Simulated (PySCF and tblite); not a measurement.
The numbers below are computed, except where a source is named.
2 diastereomers of C6H13FGe, numbered alike:

| isomer | SMILES | descriptors (one enantiomer) |
| --- | --- | --- |
| A | [F:1][C@@H:2]1[CH2:3][CH2:4][CH2:5][C@H:6]([GeH3:7])[CH2:8]1 | 2R, 6S |
| B | [F:1][C@H:2]1[CH2:3][CH2:4][CH2:5][C@H:6]([GeH3:7])[CH2:8]1 | 2S, 6S |

Each isomer is a Boltzmann average at 298.15 K over at most 5 conformers: GFN2-xTB geometries, energies PBE0/def2-SVP (D3(BJ) added where defined), GFN2-xTB thermal terms. Programs: PySCF with density fitting and tblite.

Task: Rank the isomers by free energy at 298.15 K.

Result: 
```
isomer  ΔG (kcal/mol)  ΔE, lowest conformer  conformers  largest weight %  rms dipole (D)
     B            0.0                   0.0           2                96            1.50
     A            0.4                   0.4           2                94            1.83
```

ΔG is for one enantiomer.

Task: If they could interconvert freely, what would the mixture hold (chiral isomers as racemates)?

Result: B 65 %, A 35 %. A racemate gains RT ln 2.

The run behind this (21 atoms in its input) needed 9.8 min of wall time on one thread of Arm Neoverse V2, with a peak memory of 1.1 GiB. The host was shared with other jobs.
